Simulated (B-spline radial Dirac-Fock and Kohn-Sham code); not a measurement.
## Cross section and asymmetry of the 5d5/2 subshell of Bk⁺

System: Bk⁺ in the configuration 1s2 2s2 2p6 3s2 3p6 3d10 4s2 4p6 4d10 4f14 5s2 5p6 5d10 5f8 6s2 6p6 7s2 (not the ground configuration). The computed 5d5/2 threshold is 141.6 eV; without correlation, outer thresholds are uncertain by 1 to 2 eV. With an open shell the threshold is an average over the terms of the final ion.

The computed values come from a B-spline atomic structure program: a relativistic central-field model (Hartree-Slater potential of the initial state, Latter tail, multipole expansion of the photon field, Dirac-Fock thresholds). Interchannel coupling and autoionising resonances are not included, so magnitudes near threshold are approximate.

| kinetic energy (eV) | σ (Mb) | β |
| --- | --- | --- |
| 1.5 | 1.81 | -0.82 |
| 1.9 | 1.84 | -0.80 |
| 2.3 | 1.88 | -0.76 |
| 2.9 | 1.92 | -0.70 |
| 3.7 | 1.97 | -0.61 |
| 4.6 | 2.01 | -0.49 |
| 5.7 | 2.05 | -0.35 |
| 7.2 | 2.06 | -0.17 |
| 9.0 | 2.05 | 0.04 |
| 11.2 | 2.00 | 0.27 |
| 14.0 | 1.90 | 0.52 |
| 17.5 | 1.74 | 0.77 |
| 21.9 | 1.55 | 1.03 |
| 27.4 | 1.32 | 1.27 |
| 34.2 | 1.09 | 1.49 |
| 42.8 | 0.855 | 1.67 |
| 53.5 | 0.647 | 1.78 |
| 66.9 | 0.469 | 1.74 |
| 83.7 | 0.331 | 1.48 |
| 104.7 | 0.237 | 0.92 |
| 130.9 | 0.183 | 0.13 |
| 163.6 | 0.160 | -0.50 |
| 204.6 | 0.156 | -0.68 |
| 255.8 | 0.160 | -0.50 |
| 319.9 | 0.162 | -0.18 |
| 400.0 | 0.159 | 0.15 |

The cross section has a minimum of 0.16 Mb near 205 eV kinetic energy, a Cooper minimum, where a dipole matrix element changes sign; it needs a radial node in the bound orbital. Its largest value, 2.06 Mb, lies 7 eV above threshold. β ranges from -0.82 (at 1.5 eV) to 1.78.
